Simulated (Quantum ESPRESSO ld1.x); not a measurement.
Results of a calculation; reference values are marked as such.
All-electron atom: Fr3+ in [Hg] 6p4. Level of theory: non-relativistic Kohn-Sham, revPBE, spin-unpolarised, spherical densities, point nucleus; relativity is left out, which matters for an element this heavy (ld1.x of Quantum ESPRESSO 7.5).

X-ray form factor f0, the Fourier transform of the density (f0(0) = 84):

| sin(theta)/lambda (1/angstrom) | f0 (electrons) |
|---|---|
| 0.05 | 83.042 |
| 0.1 | 80.413 |
| 0.15 | 76.715 |
| 0.2 | 72.593 |
| 0.25 | 68.506 |
| 0.3 | 64.668 |
| 0.4 | 57.823 |
| 0.5 | 51.855 |
| 0.6 | 46.645 |
| 0.8 | 38.414 |
| 1 | 32.270 |
| 1.25 | 26.104 |
| 1.5 | 21.261 |
| 2 | 15.494 |

Run time: the calculation behind this needed 1.6 s of wall time on one thread (processor not recorded).
